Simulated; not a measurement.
Reactions of CH₃B₂Cl₂N, SMILES `ClB(Cl)B1CN1`.

Calculated with an electronic-structure code (gas phase, PBE0-D4/def2-TZVP geometries, no zero-point term in ΔE). CBS: MP2 limit from def2 TZ/QZ plus the TZ coupled-cluster correction, frozen cores. This one scheme is used for every species. For Se outer-core shells are correlated without core-valence functions, which leaves a few kJ/mol of doubt a bond. Scalar relativity is left out up to krypton. One conformer a species, not always the lowest.

Task: Order these by ΔE at CCSD(T)/CBS, lowest first. (An estimate is asked.)
A. `ClB(Cl)B1CN1` + `CCO` → `CCOB(Cl)Cl` + `B1CN1`
B. `ClB(Cl)B1CN1` + SiH₄ → `[SiH3]B1CN1` + `ClBCl`
C. `ClB(Cl)B1CN1` + H₂Se → `ClB(Cl)[SeH]` + `B1CN1`

Result: A (-138.0 kJ/mol), C (-63.3 kJ/mol), B (+1.7 kJ/mol).

Largest T1 diagnostic: 0.014, for `[SiH3]B1CN1`.

Wall-clock times of runs on species here: PBE0-D4/def2-TZVP vibrational analysis (8 runs), 4.5 s to 2.6 min each. They ran on 2 to 4 threads of various AMD EPYC, Arm Neoverse and Intel Xeon processors (where recorded). Some shared hosts; development build.
